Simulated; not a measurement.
`[F][GaH][Br]` + `C[SeH]` → `C[Se][GaH][F]` + HBr at 400 K and 1 bar (ligand exchange at a Ga–Br bond).

Calculated with an electronic-structure code (gas phase, PBE0-D4/def2-TZVP geometries, no zero-point term in ΔE). CCSD(T)/CBS adds triple-zeta CCSD(T) − MP2 to the extrapolated MP2 energy (def2 sets, frozen cores). For Br, Ga, Se outer-core shells are correlated without core-valence functions, which leaves a few kJ/mol of doubt a bond. Scalar relativity is left out up to krypton. Each species was taken in one conformer, which may not be the lowest.

| species | CCSD(T)/CBS energy (Eh) | H − E (kJ/mol) | S (J/(mol·K)) |
| --- | --- | --- | --- |
| `[F][GaH][Br]` | -4597.74300 | 46.2 | 325.2 |
| `C[SeH]` | -2441.15625 | 135.4 | 284.5 |
| `C[Se][GaH][F]` | -4464.97288 | 154.9 | 388.7 |
| HBr | -2573.91920 | 27.6 | 207.2 |

H − E and S are ideal-gas, rigid-rotor, harmonic terms from PBE0-D4/def2-TZVP, for one conformer and one mirror image of each species. 1 Eh = 2625.50 kJ/mol, R = 8.31446 J/(mol·K).

**Question.** By hand: ΔE, ΔH, ΔS and ΔG.

**Answer.** ΔE = (-4464.97288) + (-2573.91920) − (-4597.74300) − (-2441.15625) = 0.00717 Eh = 18.8 kJ/mol. Δ(H − E) = 154.9 + 27.6 − 46.2 − 135.4 = 0.9, so ΔH = 19.7 kJ/mol. ΔS = 388.7 + 207.2 − 325.2 − 284.5 = -13.8 J/(mol·K). ΔG = 19.7 − 400 × (-13.8)/1000 = 25.2 kJ/mol.

**Question.** By hand: the equilibrium constant, and the temperature at which ΔG would vanish if ΔH and ΔS stayed fixed.

**Answer.** log₁₀ K = −ΔG/(RT ln 10) = -3.3. ΔH and −TΔS have one sign here, so there is no such temperature.

The number of gas molecules stays the same, so ΔS is small and ΔH decides. A doubt of 5 kJ/mol in ΔE shifts log₁₀ K by 0.7 here. Other conformers and mirror images would add mixing entropy, several J/(mol·K) or more a flexible species. These are equilibria of isolated gas molecules and say nothing of rates. Largest T1 diagnostic: 0.012 (customary marks: 0.02 for closed shells, 0.045 for open ones).

Wall times of runs on species here (2 to 8 atoms): PBE0-D4/def2-TZVP relaxation (4 runs), 2.5 s to 2 min each; PBE0-D4/def2-TZVP vibrational analysis (4 runs), 3.5 s to 2.2 min each. They ran on 2 to 4 threads of AMD EPYC 7R13 (where recorded). Some hosts were shared, and the program was a development build.
